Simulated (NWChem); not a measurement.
```tsv
	SMILES	formula	geometry optimised at
A	[BeH][F]	BeHF	PBE-D3(BJ)/def2-SVP
B	[F][Ti](=[S])[Cl]	TiSClF	PBE-D3(BJ)/def2-SVP
C	F[SiH](C)F	CH4F2Si	PBE0/def2-SVP
D	O[Si](O)(F)Br	SiH2O2BrF	PBE-D3(BJ)/def2-SVP
```

Task: Rank by dipole moment, lowest first, as NWChem gives it at PBE0/STO-3G. Flexible species stand in one conformer each, which need not be the lowest.

Result: A (0.81 D), C (1.09 D), D (2.77 D), B (3.34 D)
